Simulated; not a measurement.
`O[SiH2]C[SiH](O)O` and `O[SiH](O)C[SiH](O)Cl` differ in one atom or group.

PBE0-D4/def2-TZVP geometries, multiplicity 1. Each molecule was computed in one conformer, which needn't be the lowest.

| property | `O[SiH2]C[SiH](O)O` |
| --- | --- |
| size of the dipole moment (ωB97M-V/def2-TZVPP) / D | 1.66 |
| HOMO energy (PBE/def2-TZVPP) / eV | -6.97 |
| size of the dipole moment (B3LYP/def2-TZVPP) / D | 1.66 |
| HOMO energy (PBE0/def2-TZVPP) / eV | -8.35 |
| HOMO–LUMO gap (PBE/def2-TZVPP) / eV | 6.19 |
| HOMO energy (ωB97M-V/def2-TZVPP) / eV | -10.58 |

(1) What does the change do to each property? (Best estimate.)

Answers

(1) Computed: 
```json
{"property": "size of the dipole moment (ωB97M-V/def2-TZVPP) / D", "`O[SiH](O)C[SiH](O)Cl`": "1.91", "shift": "0.25"}
{"property": "HOMO energy (PBE/def2-TZVPP) / eV", "`O[SiH](O)C[SiH](O)Cl`": "-7.17", "shift": "-0.20"}
{"property": "size of the dipole moment (B3LYP/def2-TZVPP) / D", "`O[SiH](O)C[SiH](O)Cl`": "1.92", "shift": "0.26"}
{"property": "HOMO energy (PBE0/def2-TZVPP) / eV", "`O[SiH](O)C[SiH](O)Cl`": "-8.53", "shift": "-0.18"}
{"property": "HOMO–LUMO gap (PBE/def2-TZVPP) / eV", "`O[SiH](O)C[SiH](O)Cl`": "6.56", "shift": "0.37"}
{"property": "HOMO energy (ωB97M-V/def2-TZVPP) / eV", "`O[SiH](O)C[SiH](O)Cl`": "-10.72", "shift": "-0.14"}
```

With PBE0 the HOMO falls by 0.18 eV and the LUMO rises by 0.16 eV, so the gap widens by about 0.34 eV. PBE moves the HOMO by -0.20 eV and ωB97M-V by -0.14 eV. Dipoles are sizes alone; their direction can turn.

B3LYP here is the variant with VWN-RPA as its local correlation; programs differ in this.

Positive LUMOs are unbound, so they and the gaps depend on the basis.

Wall times of runs on species here (14 atoms): PBE0-D4/def2-TZVPP single point (2 runs), 2.1 to 9.5 s each; wB97M-V/def2-TZVPP single point (2 runs), 6 to 18 s each; PBE0-D4/def2-TZVP relaxation (2 runs), 51 to 84 s each. They ran on one NVIDIA H100 GPU, with 2 threads of AMD EPYC 7R13. The hosts and some GPUs were shared, so the times are rough. The program was a development build.
